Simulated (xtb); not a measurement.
xtb input (GFN-FF):

```bash
xtb mol.xyz --gfnff --opt tight --chrg 0 --uhf 2
```
mol.xyz:
```
3

Zr     0.21365065    -0.00007267    -0.05005740
F     -0.74201059     1.35210404    -1.03129778
F     -0.20754787    -1.35178106     1.25377510
```

Output:

```
           -------------------------------------------------
          |                Calculation Setup                |
           -------------------------------------------------

          ==================== Thresholds ====================
          CN  :   150.00000
          rep :   500.00000
          disp:  2500.00000
          HB1 :   250.00000
          HB2 :   450.00000

          Pauling EN used:
          Z : 9  EN :  3.98
          Z :40  EN :  1.33
          electric field strengths (au): 0.000

           -------------------------------------------------
          |           Force Field Initialization            |
           -------------------------------------------------

          distances ...
          ----------------------------------------
          generating topology and atomic info file ...
          pair mat ...
          computing topology distances matrix with Floyd-Warshall algo ...
          making topology EEQ charges ...
          #fragments for EEQ constrain: 1
          ----------------------------------------
          generating topology and atomic info file ...
          pair mat ...
          computing topology distances matrix with Floyd-Warshall algo ...
          making topology EEQ charges ...
          #fragments for EEQ constrain: 1
          rings ...
          # BATM   0
          # H in HB   0
          doing iterative Hueckel for 2 subsystem(s) ...

  atom   neighbors  erfCN metchar sp-hybrid imet pi  qest     coordinates
    1  Zr      2    1.92   0.01         1    2    0   0.494    0.403741   -0.000137   -0.094595
    2  F       1    0.98   0.00         0    0    0  -0.247   -1.402197    2.555106   -1.948870
    3  F       1    0.98   0.00         0    0    0  -0.247   -0.392209   -2.554496    2.369292

          #atoms :   3
          #bonds :   2
          #angl  :   1
          #tors  :   0
          #nmol  :   1
          #optfrag :   1
           -------------------------------------------------
          |                   G F N - F F                   |
          |          A general generic force-field          |
          |                  Version 1.0.3                  |
           -------------------------------------------------
          Number of HB bonds (bound hydrogen)     0
          Number of HB bonds (unbound hydrogen)   0
          Number of XB bonds                      0

 E+G (total)                   0 d,  0 h,  0 min,  0.000 sec
 distance/D3 list               ...        0 min,  0.000 sec (  1.282%)
[...]
     iter. time                 ...        0 min,  0.000 sec
 * total energy  :    -0.5645149 Eh     change       -0.3225314E-06 Eh
   gradient norm :     0.0001826 Eh/α   predicted    -0.4044035E-06 (  25.38%)
   displ. norm   :     0.0015867 α      lambda       -0.1845351E-06
   maximum displ.:     0.0013138 α      in ANC's #1, #2, #3, ...

   *** GEOMETRY OPTIMIZATION CONVERGED AFTER 9 ITERATIONS ***

------------------------------------------------------------------------
 total energy gain   :        -0.0040117 Eh       -2.5174 kcal/mol
 total RMSD          :         0.6438023 a0        0.3407 Å
 total power (kW/mol):        -1.1703067 (step)********** (real)
------------------------------------------------------------------------

 ANCopt (total)                0 d,  0 h,  0 min,  0.001 sec
 optimizer setup                ...        0 min,  0.000 sec (  7.739%)
 model hessian                  ...        0 min,  0.000 sec ( 12.550%)
 ANC generation                 ...        0 min,  0.000 sec (  9.592%)
 coordinate transformation      ...        0 min,  0.000 sec (  2.367%)
 single point calculation       ...        0 min,  0.000 sec ( 14.538%)
 optimization log               ...        0 min,  0.000 sec ( 12.949%)
 hessian update                 ...        0 min,  0.000 sec (  1.304%)
 rational function              ...        0 min,  0.000 sec ( 15.699%)

================
 final structure:
================
3
 xtb: 6.7.1 (edcfbbe)
Zr          -0.24482081544867        0.00008327251624        0.05736042615423
F           -0.52595805534621        1.41872080968176       -1.14137090164423
F            0.03487106079488       -1.41855377219800        1.25643039549000

 Bond Distances (Angstroems)
 ---------------------------
Zr1-F2=1.8784        Zr1-F3=1.8784        F2-Zr1=1.8784        F3-Zr1=1.8784
 Zr F  Rav=1.8784 sigma=0.0000  Rmin=1.8784  Rmax=1.8784     2

 selected bond angles (degree)
 --------------------
F3-Zr1-F2=179.95

 selected dihedral angles (degree)
 ---------------------------------

           -------------------------------------------------
          |                Final Singlepoint                |
           -------------------------------------------------
         :::::::::::::::::::::::::::::::::::::::::::::::::::::
         ::                     SUMMARY                     ::
         :::::::::::::::::::::::::::::::::::::::::::::::::::::
         :: total energy              -0.564514865783 Eh    ::
         :: gradient norm              0.000182612232 Eh/a0 ::
         ::.................................................::
         :: bond energy               -0.406558215574 Eh    ::
         :: angle energy               0.000000002216 Eh    ::
         :: torsion energy             0.000000000000 Eh    ::
         :: repulsion energy           0.004010906885 Eh    ::
         :: electrostat energy        -0.161460505158 Eh    ::
         :: dispersion energy         -0.000507054152 Eh    ::
         :: HB energy                  0.000000000000 Eh    ::
         :: XB energy                  0.000000000000 Eh    ::
         :: bonded atm energy          0.000000000000 Eh    ::
         :: external energy            0.000000000000 Eh    ::
         :: add. restraining           0.000000000000 Eh    ::
         :: total charge               0.000000000000 e     ::
         :::::::::::::::::::::::::::::::::::::::::::::::::::::

           -------------------------------------------------
          |                Property Printout                |
           -------------------------------------------------

molecular dipole:
                 x           y           z       tot (Debye)
 q only:        0.001      -0.000      -0.000       0.002
           -------------------------------------------------
          |                Geometry Summary                 |
           -------------------------------------------------

      molecular mass/u    :      129.2204479
   center of mass at/Å    :       -0.2450333       0.0000833       0.0574102
  moments of inertia/u·Å² :        0.1477837E-04   0.1340728E+03   0.1340728E+03
rotational constants/cm⁻¹ :        0.1140696E+07   0.1257349E+00   0.1257349E+00

 * 2 selected distances

     #   Z          #   Z                                           value/Å
     1  40 Zr       2   9 F                                       1.8784377 (max)
     1  40 Zr       3   9 F                                       1.8784377 (min)

 * 1 distinct bonds (by element types)

   Z      Z             #   av. dist./Å        max./Å        min./Å
   9 F   40 Zr          2     1.8784377     1.8784377     1.8784377

optimized geometry written to: xtbopt.xyz

           -------------------------------------------------
          | TOTAL ENERGY               -0.564514865783 Eh   |
          | GRADIENT NORM               0.000182612232 Eh/α |
           -------------------------------------------------
########################################################################
[WARNING] Runtime exception occurred
-1- gfnff_setup: Could not read topology file.
########################################################################

------------------------------------------------------------------------
------------------------------------------------------------------------
 total:
 SCF:
 ANC optimizer:
Note: The following floating-point exceptions are signalling: IEEE_UNDERFLOW_FLAG IEEE_DENORMAL
normal termination of xtb
```
